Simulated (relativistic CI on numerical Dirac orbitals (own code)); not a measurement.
## One change at a time: Ds¹⁰⁷⁺

Base calculation: Dirac-Coulomb-Breit CI, separate exchange-only KLI orbitals for each configuration, QED by a radiative potential, unscaled Slater integrals.

CI space (outside the closed core 1s2): 2s, 2p, 3s, 3p, 3d, 4s, 4p, 4d, 4f, 5s, 5p, 5d, 5f, 5g. Levels of other configurations are missing.

Variants: (1) valence Slater integrals scaled by 0.9; (2) Breit term removed. Shifts of the energy above 2s 2S_1/2, in eV, for the lowest level and the first level of each name with at least 55 % of one term (blank where a level changes its place among those of its configuration and J or its character, or is not in the variant):

| Level | Base | Δ(1) | Δ(2) |
| --- | --- | --- | --- |
| 2s 2S_1/2 | 0.0 | 0.0 | 0.0 |
| 2p 2P°_1/2 | 314.5 | 0.0 | -76.6 |
| 2p 2P°_3/2 | 10881.5 | 0.0 | +27.3 |
| 3s 2S_1/2 | 30367.8 | 0.0 | +50.4 |
| 3p 2P°_1/2 | 30437.5 | 0.0 | +33.6 |
| 3p 2P°_3/2 | 33598.7 | 0.0 | +56.0 |
| 3d 2D_3/2 | 33603.4 | 0.0 | +67.9 |
| 3d 2D_5/2 | 34286.6 | 0.0 | +68.5 |
| 4s 2S_1/2 | 40455.3 | 0.0 | +61.5 |
| 4p 2P°_1/2 | 40481.0 | 0.0 | +55.2 |
| 4p 2P°_3/2 | 41787.8 | 0.0 | +63.4 |
| 4d 2D_3/2 | 41790.2 | 0.0 | +68.2 |
| 4f 2F°_5/2 | 42081.6 | 0.0 | +68.7 |
| 4d 2D_5/2 | 42082.3 | 0.0 | +68.6 |
| 4f 2F°_7/2 | 42217.0 | 0.0 | +68.7 |
| 5s 2S_1/2 | 44916.5 | 0.0 | +65.2 |
| 5p 2P°_1/2 | 44928.8 | 0.0 | +62.2 |
| 5p 2P°_3/2 | 45584.7 | 0.0 | +66.0 |
| 5d 2D_3/2 | 45586.0 | 0.0 | +68.4 |
| 5f 2F°_5/2 | 45735.4 | 0.0 | +68.7 |
| 5d 2D_5/2 | 45735.8 | 0.0 | +68.6 |
| 5g 2G_7/2 | 45805.1 | 0.0 | +68.7 |

At this charge energies of transitions that change n are usually good to better than 1 %, and those within a shell (Δn = 0) to a few per cent.

Ionisation energy from the two ground configurations alone: base 52233.1 eV; Breit term removed 52302.1 eV.

Timing: 3 timed runs behind this took 0.16 to 0.57 s of wall time each, on one thread (processor not recorded).
